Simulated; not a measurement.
Worked example: C3H8OSi + H2SO4 → C2H6O2Si + CH4O3S

Species: C3H8OSi `C=C[SiH](C)O`, singlet; H2SO4 (sulfuric acid) `O=S(=O)(O)O`, singlet; C2H6O2Si `C=C[SiH](O)O`, singlet; CH4O3S (methanesulfonic acid) `CS(=O)(=O)O`, singlet. The partners trade CH3 for OH: Si–CH3 and S–OH bonds give way to Si–OH and S–CH3.

Shapes, held fixed at every level: PBE0-D4/def2-TZVP. Flexible molecules stand in one conformer, not always the lowest. Programs: an electronic-structure code. The zero-point and thermal change to 298 K, harmonic and unscaled (PBE0-D4/def2-TZVP), is +2.7 kJ/mol.

At CCSD(T)/CBS estimate; 1 Eh = 2625.50 kJ/mol:

| species | energy (Eh) |
| --- | --- |
| C3H8OSi | -483.270440 |
| H2SO4 | -699.659991 |
| C2H6O2Si | -519.231913 |
| CH4O3S | -663.746155 |

Q: Work out ΔH(298 K) of the reaction at this level.

A: 
1. Products less reactants: (-519.231913) + (-663.746155) − [(-483.270440) + (-699.659991)] = -0.047637 Eh = -125.1 kJ/mol.
2. With the thermal change: -125.1 + (+2.7) = -122.4 kJ/mol.

Other levels give -131.5 (HF/def2-SVP) to -114.5 kJ/mol (wB97M-V/def2-TZVPP). No measured value is set beside it here. The CBS estimate extrapolates MP2 from def2-TZVPP and def2-QZVPP and adds CCSD(T) − MP2 in the triple-zeta set, cores frozen.

Timing: 28 of the runs behind this (inputs of 7 to 13 atoms) needed 1.8 s to 5.8 min of wall time each (median 6.3 s), on 4 threads of Arm Neoverse V1 or Arm Neoverse V2 (where recorded). Some hosts were shared, so the times are rough. The program was a development build.
